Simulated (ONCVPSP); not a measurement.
# PBEsol ONCV dataset for palladium, fully relativistic all-electron reference.

palladium, optimised norm-conserving Vanderbilt (ONCV), made with ONCVPSP 4.0.1 (PBEsol, fully relativistic). Core [Ar] 3d10, reference 4s2 4p6 4d10. Waves: 4s: rc 1.25 bohr, ncon 4, nbas 8, qcut 7.6 1/bohr, 1 projector; 4p: rc 1.50 bohr, ncon 4, nbas 8, qcut 7.4 1/bohr, 3 projectors, debl 4 Ha; 4d: rc 1.15 bohr, ncon 4, nbas 7, qcut 7.7 1/bohr, 3 projectors, debl 1.1 Ha. Local part: polynomial inside 1.00 bohr (lpopt 5, dvloc0 1 Ha). Core correction: none.

Open shells are filled in proportion to 2j + 1.

All-electron outer shells of the reference configuration (PBEsol, scalar-relativistic, ld1.x):

```tsv
shell	level (eV)	outermost node (bohr)	outermost maximum (bohr)
4s	-85.25	0.45	0.85
4p	-51.14	0.46	0.91
4d	-4.05	0.45	1.10
```

Results:

```json
{
  "Cutoffs needed": "32 Ha and 106 Ha (the cutoffs (Ha) at which the residual kinetic energy of the hardest occupied pseudo-wave falls to 1 and 0.1 mHa per electron)",
  "Ghost test": "ghosts flagged at negative energy: d5/2 at -165.3 eV, d3/2 at -162.1 eV; GHOST(+) flagged for s at 23.2 eV; a true bound ghost makes a file unfit for plane-wave use",
  "Configuration tests": "1 of 4 tests not solved or not reliable"
}
```

Generation and tests took about 10 s on one core of a shared server CPU.
